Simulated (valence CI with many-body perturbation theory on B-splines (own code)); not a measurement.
# Sensitivity of CI+MBPT for Lv⁴⁵⁺

Calculated by configuration interaction combined with many-body perturbation theory (CI+MBPT): three valence electrons over a frozen Dirac-Fock core [Xe] 4f14, radial functions for each j: 6 s, 6 p, 5 d, 5 f, 1 g, with the one-electron correlation potential Σ1 (screened to all orders), the two-electron term Σ2, the three-electron term Σ3, Breit, model QED; selected single and double excitations, second order for the rest, scaled by the run's own slope (own B-spline code, finite nucleus).

The last digits are not significant, and no measured levels were compared; by estimate large intervals hold to a few tenths of a per cent, small ones and those within an open d or f shell to about a per cent. The list stops below the first excitations out of the core. Only levels of the ground parity were solved; by the run's estimate the other parity begins above the list, which can be wrong where configurations are misplaced. The start configuration was taken from a lighter ion of the sequence.

The reference run has the lowest level (5d3/2^3) J=3/2 and an ionisation energy of 1795.49 eV. Its largest variational space holds 2239 state functions.

Levels are named by their leading jj configuration (3d3/2^4 stands for four electrons in 3d with j = 3/2), which in mixed levels can hold well under half, so a name can repeat and another be missing. Letters in brackets count levels of one name in rising energy.

Changed runs:
A. natural orbitals for correlation on → off
B. size limit of the variational space 10000 → 1500
C. correlating orbitals by l 3 3 3 3 1 → 4 4 3 0 0
D. start configuration 5d3 → 6d3 (bad on purpose)

Excitation energies of the reference run in cm⁻¹, and shifts in cm⁻¹:

| Level | Reference | A | B | C |
| --- | --- | --- | --- | --- |
| (5d3/2^2 5d5/2) J=5/2 [a] | 383142 | -157 | 0 | -505 |
| (5d3/2^2 5d5/2) J=3/2 | 397327 | -108 | 0 | -112 |
| (5d3/2^2 5d5/2) J=1/2 | 413225 | -47 | 0 | +238 |
| (5d3/2^2 5d5/2) J=9/2 | 413341 | -62 | 0 | +370 |
| (5d3/2^2 5d5/2) J=7/2 | 414297 | -57 | -0.1 | +254 |
| (5d3/2^2 5d5/2) J=5/2 [b] | 480358 | +161 | -0.3 | +1062 |
| (5d3/2 5d5/2^2) J=7/2 [a] | 791010 | -183 | +0.1 | -415 |
| (5d3/2 5d5/2^2) J=9/2 | 807034 | -148 | 0 | -34 |
| (5d3/2 5d5/2^2) J=3/2 [a] | 817148 | -62 | 0 | -31 |
| (5d3/2 5d5/2^2) J=1/2 | 825620 | -27 | 0 | +392 |
| (5d3/2 5d5/2^2) J=5/2 [a] | 825955 | -81 | -0.1 | +134 |
| (5d3/2 5d5/2^2) J=11/2 | 833588 | -65 | 0 | +697 |
| Ionisation energy (eV) | 1795.49 | -0.05 | 0 | -0.11 |

Run D: It gave no result: the start configuration must fill the lowest shells above the core. The program said: "6d is not the lowest shell of its kind above the core".

Cost: 4 of the runs behind this took 73 to 83 s of wall time each, on one thread of Arm Neoverse N1. The hosts were shared with other jobs.
